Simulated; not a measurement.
C12H10N2Ti⁺, that is TiCp2(CN)2 with one electron fewer. Total charge 1; doublet. Geometry PBE-D4/def2-SVP, that of the neutral singlet; atoms count from 1.

```xyz
25

Ti    0.177   -0.021   -0.251
C    -2.077    0.360    0.332
C    -2.083   -0.196   -0.975
C    -1.427    0.723   -1.850
C    -1.027    1.854   -1.085
C    -1.404    1.622    0.272
H    -2.511   -0.097    1.228
H    -2.484   -1.175   -1.263
H    -1.233    0.565   -2.917
H    -0.504    2.736   -1.466
H    -1.232    2.307    1.111
C     0.387   -0.130    2.094
C     1.663    0.239    1.591
C     2.155   -0.843    0.798
C     1.188   -1.886    0.825
C     0.081   -1.440    1.604
H    -0.250    0.480    2.744
H     2.171    1.198    1.747
H     3.095   -0.849    0.236
H     1.272   -2.853    0.317
H    -0.829   -2.016    1.814
C     0.358   -1.497   -1.728
N     0.451   -2.309   -2.580
C     1.616    1.264   -1.070
N     2.449    1.964   -1.529
```

Single mean-field runs in def2-TZVP are fitted with def2-universal-jkfit.

Problem. Estimate the Mulliken populations from the PBE0/def2-TZVP orbitals of the program.

Solution. 
| atom | charge (e) | spin (α − β) | d electrons |
| --- | --- | --- | --- |
| Ti1 | 0.08 | 0.09 | 2.54 |
| C2 | -0.11 | 0.13 | – |
| C3 | -0.07 | -0.06 | – |
| C4 | -0.02 | 0.22 | – |
| C5 | -0.10 | 0.03 | – |
| C6 | -0.10 | 0.03 | – |
| H7 | 0.20 | 0.00 | – |
| H8 | 0.21 | 0.00 | – |
| H9 | 0.22 | -0.01 | – |
| H10 | 0.22 | 0.00 | – |
| H11 | 0.20 | 0.00 | – |
| C12 | -0.11 | 0.13 | – |
| C13 | -0.07 | -0.06 | – |
| C14 | -0.02 | 0.22 | – |
| C15 | -0.10 | 0.02 | – |
| C16 | -0.10 | 0.04 | – |
| H17 | 0.20 | 0.00 | – |
| H18 | 0.21 | 0.00 | – |
| H19 | 0.22 | -0.01 | – |
| H20 | 0.22 | 0.00 | – |
| H21 | 0.20 | 0.00 | – |
| C22 | -0.21 | -0.04 | – |
| N23 | 0.02 | 0.15 | – |
| C24 | -0.21 | -0.04 | – |
| N25 | 0.02 | 0.15 | – |
Mulliken values depend strongly on the basis.

Problem. Where does the spin sit?

Solution. Summed by element: Ti 0.09, C 0.62, H -0.02, N 0.31, of 1 unpaired in all. Largest on single atoms: C14 0.22, C4 0.22, N25 0.15.

Problem. And the Mayer bond orders between heavy atoms (over 0.3)?

Solution. Ti1–C2 0.36 (2.36 Å); Ti1–C3 0.37 (2.38 Å); Ti1–C4 0.34 (2.38 Å); Ti1–C5 0.37 (2.38 Å); Ti1–C6 0.39 (2.34 Å); Ti1–C12 0.36 (2.36 Å); Ti1–C13 0.37 (2.38 Å); Ti1–C14 0.34 (2.39 Å); Ti1–C15 0.37 (2.38 Å); Ti1–C16 0.39 (2.34 Å); Ti1–C22 0.92 (2.10 Å); Ti1–C24 0.92 (2.10 Å); C2–C3 1.25 (1.42 Å); C2–C6 1.11 (1.43 Å); C3–C4 1.22 (1.43 Å); C4–C5 1.19 (1.42 Å); C5–C6 1.31 (1.43 Å); C12–C13 1.25 (1.42 Å); C12–C16 1.11 (1.43 Å); C13–C14 1.22 (1.43 Å); C14–C15 1.19 (1.42 Å); C15–C16 1.31 (1.43 Å); C22–N23 2.76 (1.18 Å); C24–N25 2.76 (1.18 Å).
